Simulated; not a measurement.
Computed with an electronic-structure code on PBE0-D4/def2-TZVP structures; ΔE is electronic, products minus reactants. CCSD(T)/CBS is the MP2 limit (def2-TZVPP, def2-QZVPP) plus CCSD(T) − MP2 in def2-TZVPP, frozen cores. This one scheme is used for every species. For Ge outer-core shells are correlated without core-valence functions, which leaves a few kJ/mol of doubt a bond. Scalar relativity is left out up to krypton. One conformer a species, not always the lowest.

Reaction (substitution at a C–B bond): `B[CH2][GeH2][NH2]` + H–F → `[NH2][GeH2][CH2]F` + BH₃

`B[CH2][GeH2][NH2]`:

Z-matrix (Å, degrees):
```
C
Ge 1 1.995
B 1 1.524 2 96.9
H 1 1.089 2 106.3 3 121.7
H 1 1.091 2 103.4 3 -120.0
N 2 1.838 1 106.3 3 110.8
H 2 1.541 1 113.0 3 -4.9
H 2 1.546 1 107.8 3 -125.0
H 3 1.199 1 120.5 2 89.4
H 3 1.198 1 120.5 2 -85.0
H 6 1.011 2 114.3 1 69.8
H 6 1.011 2 114.0 1 -164.6
```

H–F:

Z-matrix (Å, degrees):
```
F
H 1 0.920
```

`[NH2][GeH2][CH2]F`:

```xyz
10

N    -1.544   -0.805   -0.544
Ge    0.138   -0.110   -0.793
C     0.967    0.561    0.877
F     0.149    1.533    1.442
H    -2.209   -0.135   -0.182
H    -1.572   -1.628    0.042
H     0.003    1.057   -1.782
H     1.028   -1.235   -1.353
H     1.089   -0.245    1.606
H     1.949    1.007    0.687
```

BH₃:

Cartesian coordinates in Å:
```
B 0.000 0.000 0.000
H -0.341 1.114 -0.261
H 0.330 -0.277 1.113
H 0.010 -0.836 -0.851
```

```
            species  MP2/def2-TZVPP energy (Eh)
`B[CH2][GeH2][NH2]`                 -2197.83335
                H–F                  -100.33585
`[NH2][GeH2][CH2]F`                 -2271.59619
                BH₃                   -26.51393
```

(1) Work out ΔE.

Largest T1 diagnostic among the species: 0.011.

Answers

(1) ΔE = (-2271.59619) + (-26.51393) − (-2197.83335) − (-100.33585) = 0.05908 Eh = +37.1 kcal/mol. CCSD(T)/CBS gives +35.1 kcal/mol.

In def2-TZVPP, CCSD(T) changes the Hartree–Fock value by +8.8 kcal/mol (the triples alone add +1.0 kcal/mol) and MP2 changes it by +11.9 kcal/mol. The D4 term adds +1.7 kcal/mol with B3LYP and +0.9 kcal/mol with PBE0; it sums over pairs of atoms, weighted by their polarisabilities, and B3LYP, whose exchange is more repulsive, gets the larger term.

B3LYP here is the variant with VWN-RPA as its local correlation; programs differ in this.

Wall-clock times of runs on species here (2 to 12 atoms): PBE0-D4/def2-TZVPP single point (4 runs), 0.15 to 3.2 s each on 2 to 4 threads; CCSD(T)/def2-QZVPP single point (2 runs), 0.75 to 4.6 s each on 2 threads; PBE0-D4/def2-TZVP vibrational analysis (3 runs), 1.2 s to 1.9 min each on 2 to 4 threads; PBE0-D4/def2-TZVP relaxation (4 runs), 0.76 to 25 s each on 2 to 4 threads; MP2/def2-QZVPP single point (2 runs), 19 to 30 s each on 4 threads; CCSD(T)/def2-TZVPP single point (4 runs), 0.25 s to 3.4 min each on 2 to 4 threads. The processor was Arm Neoverse V1 (where recorded). Some hosts were shared with other jobs. The program was a development build.
